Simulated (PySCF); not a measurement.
# Telling isomers of C6H4FNO apart by NMR

PySCF 2.14.0 with density-fitted response routines calculation with J: B3LYP/pcJ-1 (spin–dipole term left out of most H,H and C,H couplings), GIAO PBE0/pcSseg-1 shieldings and coordinates at the GFN2-xTB level; no solvent model, one conformer, non-relativistic Hamiltonian, fast rotation and ring inversion assumed for equivalent nuclei.

Scale: TMS for $^{1}$H (σ = 31.72 ppm) and $^{13}$C (σ = 186.93 ppm) (reference shieldings calculated alike). Multiplet labels drop J under 1 Hz and among equivalent protons, and merge close values. Unscaled 3J(H,H) run several per cent high. Splittings of carbon signals by F and P are missing where no couplings were computed. Where no couplings were computed, multiplicities follow the n + 1 count of equivalent neighbours, and m marks all less simple cases (inequivalent or close neighbours, rings, F or P nearby). One-bond C–F couplings are unscaled and too large by tens of Hz. Shifts are as computed. Against solution values, carbons near 30 ppm lie about +3 ppm off and those near 130 ppm about +5 ppm. Of 1211 compounds with measured shifts, 218 miss one by over three times the rms of a fit or turn the order of signals round; such compounds aren't used in these exercises.

(1) Tabulate the signals of `C/C(=C\C#N)C(F)=C=O`, `N#CC1(F)C=COC=C1`, `C#C/C=N/C(F)=C/C=O` and their relative energies.

(2) What is the quickest way to tell C/C(=C\C#N)C(F)=C=O from C#C/C=N/C(F)=C/C=O?

(3) What is the quickest way to tell N#CC1(F)C=COC=C1 from C#C/C=N/C(F)=C/C=O?

(4) What is the quickest way to tell C/C(=C\C#N)C(F)=C=O from N#CC1(F)C=COC=C1?

## Answers

(1) 
```json
{"SMILES": "C/C(=C\\C#N)C(F)=C=O", "carbon types": "4×C 1×CH 1×CH3", "δC": "249.7, 152.2, 129.7, 121.6, 95.2, 16.3", "δH": "5.40 (m, 1H), 2.09 (s, 3H)", "E rel. (kcal/mol)": "10.0"}
{"SMILES": "N#CC1(F)C=COC=C1", "carbon types": "2×C 4×CH", "δC": "151.3, 121.8, 109.4, 75.8", "δH": "7.07 (m, 2H), 5.73 (m, 2H)", "E rel. (kcal/mol)": "0.0"}
{"SMILES": "C#C/C=N/C(F)=C/C=O", "carbon types": "2×C 4×CH", "δC": "193.3, 174.2, 148.8, 119.1, 105.7, 87.6", "δH": "10.45 (dd, 1H), 7.95 (ddd, 1H), 5.82 (ddd, 1H), 3.79 (dd, 1H)", "E rel. (kcal/mol)": "34.1"}
```

Energies are electronic energies at PBE0/pcSseg-1 on these geometries, without zero-point or thermal terms, each for the one conformer computed, which needn't be the lowest.

(2) Both give the same number of carbon signals, but DEPT or the intensities differ. The first has a central carbon of a ketene (C) at 249.7 ppm, the second an aldehyde carbonyl carbon (CH) at 193.3 ppm. In the proton spectra the most deshielded non-exchanging signals are 5.40 (m, 1H) and 10.45 (dd, J = 8.9, 1.1 Hz, 1H).

(3) Count the carbon signals: 4 against 6. The first has a nitrile carbon (C) at 121.8 ppm, the second a β carbon of a C=C–C=O unit (C) at 174.2 ppm. Their most deshielded carbons lie at 151.3 and 193.3 ppm. In the proton spectra the most deshielded non-exchanging signals are 7.07 (m, 2H) and 10.45 (dd, J = 8.9, 1.1 Hz, 1H).

(4) Count the carbon signals: 6 against 4. The first has a central carbon of a ketene (C) at 249.7 ppm, the second an alkene carbon bearing oxygen (CH) at 151.3 ppm. In the proton spectra the most deshielded non-exchanging signals are 5.40 (m, 1H) and 7.07 (m, 2H).

Wall time of the runs with 13 atoms in the input: PBE0/pcSseg-1 NMR shielding (3 runs), 23 to 49 s each; B3LYP/pcJ-1 indirect spin-spin coupling, 92 s. They ran on one thread of Arm Neoverse V1 or Arm Neoverse V2 (where recorded). The times give a sense of scale, and aren't a controlled comparison. Some hosts were shared with other jobs.
